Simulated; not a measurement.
Task: Coulomb parameter of the 5d shell of the osmium ion Os+ in the model configuration [Xe] 4f14 5d6 6s1, as a second difference U = [E(n + 0.25) + E(n - 0.25) - 2 E(n)] / (0.25)^2 with all orbitals relaxed. "Bare": the charge of the atom changes with n. "Screened": the 6s shell takes up the change at fixed total charge, which measures U(5d,5d) + U(6s,6s) - 2 U(5d,6s). All-electron calculation, Dirac Kohn-Sham, PBE, spin-unpolarised, spherical densities, finite nucleus; open shells are shared between the two j in proportion to 2j + 1; Fermi nuclear charge, rms radius 5.4126 fm. Program: a radial shooting solver on a logarithmic mesh with Libxc functionals. Estimate both.

Result: U(bare) = 10.329 eV, U(screened by 6s) = 0.961 eV.

Cost: 5 timed runs behind this needed 0.24 to 0.25 s of wall time each (median 0.25 s), on one thread of Intel Xeon Platinum 8259CL. The hosts were shared, so the times are rough.
